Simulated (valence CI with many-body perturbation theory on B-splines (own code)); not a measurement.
# E1 line list for Sg XCII

Method: configuration interaction combined with many-body perturbation theory (CI+MBPT): five valence electrons over a frozen Dirac-Fock core [Ne], a basis of 11 s, 11 p, 10 d, 8 f, 5 g, 2 h functions for each j, with the one-electron correlation potential Σ1 (screened to all orders), the two-electron term Σ2, the three-electron term Σ3, Breit, model QED; selected single and double excitations, second order for the rest, scaled by the run's own slope (own B-spline code, finite nucleus).

No measured spectrum was set against this ion. As an estimate, large intervals hold to a few tenths of a per cent, small ones and those within an open d or f shell to about a per cent. Among the levels kept, up to 3800 cm⁻¹ of a level comes from second order outside the variational space, and about a tenth of that is noise between levels of different J, which matters for small intervals.

Lines 151 to 200 of 573 in falling wavelength, among levels below 421.86 Ry, chosen from the strongest by gf and those to the six lowest levels. Wavelengths and rates use the calculated energies. Electric multipoles are in the length gauge, E1 and E2 with the static RPA response of the core. Weak lines are less certain than strong ones. Lines between different terms over intervals too small for the method are left out, as are lines whose strength nearly cancels. The highest levels of a list are the least certain.

Levels are named by their leading jj configuration (3d3/2^4 stands for four electrons in 3d with j = 3/2), which in mixed levels can hold well under half, so a name can repeat and another be missing. Letters in brackets count levels of one name in rising energy.

| λ vac (Å) | Upper | Lower | A (s⁻¹) | log gf | Branch % |
| --- | --- | --- | --- | --- | --- |
| 14.89 | (3s^2 3p1/2 3d5/2^2) J=1/2 | (3s^2 3p1/2 3p3/2 3d5/2) J=3/2 [b] | 3.79e+12 | -0.60 | 68.8 |
| 14.89 | (3s 3p1/2 3p3/2^2 3d5/2) J=7/2 [e] | (3s 3p1/2 3p3/2^3) J=5/2 | 3.08e+12 | -0.09 | 5.8 |
| 14.88 | (3s 3p1/2^2 3d5/2^2) J=1/2 | (3s 3p1/2^2 3p3/2 3d5/2) J=3/2 [b] | 2.60e+12 | -0.76 | 48.7 |
| 14.87 | (3s^2 3p1/2 3d5/2^2) J=3/2 | (3s^2 3p1/2 3p3/2 3d5/2) J=5/2 [a] | 6.51e+11 | -1.06 | 12.5 |
| 14.87 | (3s^2 3p3/2 3d3/2 3d5/2) J=7/2 [c] | (3s^2 3p3/2^2 3d3/2) J=5/2 | 3.46e+12 | -0.04 | 2.5 |
| 14.86 | (3s^2 3p3/2 3d3/2 3d5/2) J=3/2 [c] | (3s^2 3p3/2^2 3d3/2) J=1/2 | 2.49e+12 | -0.48 | 1.4 |
| 14.86 | (3s 3p1/2^2 3d3/2 3d5/2) J=3/2 [a] | (3s 3p1/2^2 3p3/2 3d3/2) J=3/2 [a] | 5.39e+11 | -1.15 | 22.5 |
| 14.85 | (3s^2 3p3/2^2 3d5/2) J=5/2 [b] | (3s^2 3p3/2^3) J=3/2 | 5.06e+12 | 0.00 | 93.1 |
| 14.85 | (3s^2 3p1/2 3p3/2 3d5/2) J=5/2 [b] | (3s^2 3p1/2 3p3/2^2) J=3/2 | 3.61e+12 | -0.15 | 82.2 |
| 14.84 | (3s^2 3p1/2 3d3/2 3d5/2) J=7/2 [b] | (3s^2 3p1/2 3p3/2 3d3/2) J=5/2 [b] | 2.27e+12 | -0.22 | 1.5 |
| 14.84 | (3s 3p1/2 3p3/2^2 3d5/2) J=3/2 [b] | (3s 3p1/2 3p3/2^3) J=3/2 [a] | 1.12e+12 | -0.83 | 4.1 |
| 14.83 | (3s 3p1/2^2 3d5/2^2) J=1/2 | (3s 3p1/2^2 3p3/2 3d5/2) J=1/2 | 1.20e+12 | -1.10 | 22.4 |
| 14.81 | (3s^2 3p1/2 3d5/2^2) J=5/2 | (3s^2 3p1/2 3p3/2 3d5/2) J=5/2 [a] | 2.64e+12 | -0.28 | 54.8 |
| 14.80 | (3s 3p1/2 3p3/2^2 3d5/2) J=5/2 [e] | (3s 3p1/2 3p3/2^3) J=5/2 | 1.13e+12 | -0.65 | 2.9 |
| 14.80 | (3s 3p1/2 3p3/2^2 3d5/2) J=3/2 [e] | (3s 3p1/2 3p3/2^3) J=1/2 | 2.63e+12 | -0.46 | 3.4 |
| 14.78 | (3s 3p1/2^2 3d5/2^2) J=5/2 | (3s 3p1/2^2 3p3/2 3d5/2) J=5/2 | 2.63e+12 | -0.29 | 56.5 |
| 14.77 | (3s^2 3p1/2 3d5/2^2) J=3/2 | (3s^2 3p1/2 3p3/2 3d5/2) J=3/2 [a] | 2.97e+12 | -0.41 | 57.1 |
| 14.75 | (3s^2 3p1/2 3d3/2 3d5/2) J=5/2 [b] | (3s^2 3p1/2 3p3/2 3d3/2) J=3/2 [a] | 3.88e+11 | -1.12 | 4.3 |
| 14.75 | (3s^2 3p1/2 3p3/2 3d5/2) J=3/2 [b] | (3s^2 3p1/2 3p3/2^2) J=5/2 | 3.05e+11 | -1.40 | 11.5 |
| 14.74 | (3s 3p1/2^2 3d5/2^2) J=3/2 | (3s 3p1/2^2 3p3/2 3d5/2) J=3/2 [a] | 1.72e+12 | -0.65 | 35.7 |
| 14.72 | (3s 3p1/2^2 3p3/2 3d5/2) J=7/2 [b] | (3s 3p1/2^2 3p3/2^2) J=5/2 | 9.98e+11 | -0.59 | 4.4 |
| 14.72 | (3s 3p1/2^2 3d3/2 3d5/2) J=7/2 [b] | (3s 3p1/2^2 3p3/2 3d3/2) J=7/2 | 2.68e+11 | -1.16 | 11.1 |
| 14.72 | (3s^2 3p3/2 3d3/2 3d5/2) J=3/2 [c] | (3s^2 3p3/2^2 3d3/2) J=3/2 [a] | 8.57e+11 | -0.95 | 0.5 |
| 14.71 | (3s 3p1/2 3p3/2^2 3d5/2) J=5/2 [c] | (3s 3p1/2 3p3/2^3) J=3/2 [a] | 1.84e+12 | -0.45 | 4.4 |
| 14.70 | (3s^2 3p1/2 3d5/2^2) J=7/2 | (3s^2 3p1/2 3p3/2 3d5/2) J=7/2 [a] | 1.29e+12 | -0.48 | 26.3 |
| 14.69 | (3s^2 3p3/2 3d3/2 3d5/2) J=5/2 [c] | (3s^2 3p3/2^2 3d3/2) J=5/2 | 8.73e+11 | -0.77 | 0.6 |
| 14.69 | (3s 3p1/2^2 3d5/2^2) J=9/2 | (3s 3p1/2^2 3p3/2 3d5/2) J=9/2 | 1.15e+12 | -0.43 | 27.5 |
| 14.64 | (3s^2 3p3/2 3d3/2 3d5/2) J=9/2 [b] | (3s^2 3p3/2^2 3d3/2) J=7/2 | 3.82e+12 | 0.09 | 3.2 |
| 14.63 | (3s^2 3p3/2 3d3/2 3d5/2) J=5/2 [d] | (3s^2 3p3/2^2 3d3/2) J=3/2 [a] | 3.81e+11 | -1.13 | 0.3 |
| 14.55 | (3s 3p1/2^2 3d3/2 3d5/2) J=5/2 [b] | (3s 3p1/2^2 3p3/2 3d3/2) J=5/2 [a] | 5.71e+11 | -0.96 | 23.7 |
| 14.47 | (3s^2 3p1/2 3p3/2 3d5/2) J=3/2 [b] | (3s^2 3p1/2 3p3/2^2) J=3/2 | 1.11e+09 | -3.85 | 0.0 |
| 14.42 | (3s^2 3p1/2 3p3/2 3d5/2) J=1/2 | (3s^2 3p1/2 3p3/2^2) J=3/2 | 2.85e+11 | -1.75 | 8.5 |
| 9.074 | (3s^2 3p1/2 3p3/2^2) J=5/2 | (3s^2 3p1/2^2 3d5/2) J=5/2 | 1.43e+09 | -3.98 | 2.5 |
| 6.840 | (3s^2 3p1/2 3p3/2^2) J=5/2 | (3s^2 3p1/2^2 3d3/2) J=3/2 | 3.15e+10 | -2.88 | 55.4 |
| 6.047 | (3s 3p1/2^2 3p3/2 3d3/2) J=7/2 | (3s^2 3p1/2^2 3d5/2) J=5/2 | 1.65e+11 | -2.14 | 58.7 |
| 5.981 | (3s 3p1/2^2 3p3/2 3d3/2) J=3/2 [b] | (3s^2 3p1/2^2 3d5/2) J=5/2 | 1.79e+10 | -3.42 | 0.2 |
| 5.978 | (3s^2 3p1/2 3d3/2^2) J=5/2 | (3s^2 3p1/2^2 3d5/2) J=5/2 | 1.91e+10 | -3.21 | 0.4 |
| 5.852 | (3s 3p1/2^2 3p3/2 3d3/2) J=5/2 [b] | (3s^2 3p1/2^2 3d5/2) J=5/2 | 1.14e+10 | -3.46 | 0.0 |
| 5.659 | (3s^2 3p1/2 3d3/2^2) J=3/2 | (3s^2 3p1/2^2 3d5/2) J=5/2 | 2.09e+10 | -3.40 | 0.0 |
| 5.137 | (3s 3p1/2 3p3/2^2 3d5/2) J=7/2 [a] | (3s^2 3p1/2 3p3/2 3d5/2) J=5/2 [b] | 5.43e+12 | -0.76 | 28.0 |
| 5.088 | (3s 3p1/2 3p3/2^2 3d5/2) J=7/2 [a] | (3s^2 3p1/2 3p3/2 3d5/2) J=5/2 [a] | 2.15e+12 | -1.18 | 11.1 |
| 5.087 | (3s 3p1/2 3p3/2^2 3d3/2) J=5/2 [b] | (3s^2 3p1/2 3p3/2 3d3/2) J=3/2 [c] | 6.77e+12 | -0.80 | 8.5 |
| 5.080 | (3s 3p1/2 3p3/2^2 3d5/2) J=9/2 [b] | (3s^2 3p1/2 3p3/2 3d5/2) J=7/2 [b] | 6.49e+12 | -0.60 | 40.9 |
| 5.062 | (3s 3p1/2 3p3/2^3) J=3/2 [a] | (3s^2 3p1/2 3p3/2^2) J=1/2 | 9.37e+11 | -1.84 | 3.4 |
| 5.044 | (3s 3p1/2 3p3/2^2 3d5/2) J=9/2 [a] | (3s^2 3p1/2 3p3/2 3d5/2) J=7/2 [a] | 1.58e+13 | -0.22 | 95.1 |
| 5.043 | (3s 3p1/2 3p3/2^2 3d3/2) J=5/2 [a] | (3s^2 3p1/2 3p3/2 3d3/2) J=3/2 [b] | 4.53e+12 | -0.98 | 24.4 |
| 5.042 | (3s 3p1/2 3p3/2^2 3d3/2) J=5/2 [c] | (3s^2 3p1/2 3p3/2 3d3/2) J=3/2 [c] | 4.22e+12 | -1.02 | 3.9 |
| 5.042 | (3s 3p1/2 3p3/2^2 3d5/2) J=1/2 [b] | (3s^2 3p1/2 3p3/2 3d5/2) J=3/2 [b] | 1.18e+13 | -1.04 | 49.2 |
| 5.032 | (3s 3p1/2 3p3/2^2 3d3/2) J=1/2 [a] | (3s^2 3p1/2 3p3/2 3d3/2) J=1/2 [a] | 1.28e+13 | -1.01 | 57.6 |
| 5.032 | (3s 3p1/2 3p3/2^2 3d3/2) J=7/2 [b] | (3s^2 3p1/2 3p3/2 3d3/2) J=5/2 [b] | 2.63e+12 | -1.10 | 4.4 |

**Question.** How does gf follow from A for the line at 14.74 Å?

**Answer.** gf = 1.4992 × (2J+1)_upper × A / σ², with σ = 6784941 cm⁻¹ and 2J+1 = 4: gf = 0.225.

Run time: the run behind this took 2.5 min (wall time) on one thread of Arm Neoverse V2. The host was shared with other jobs.
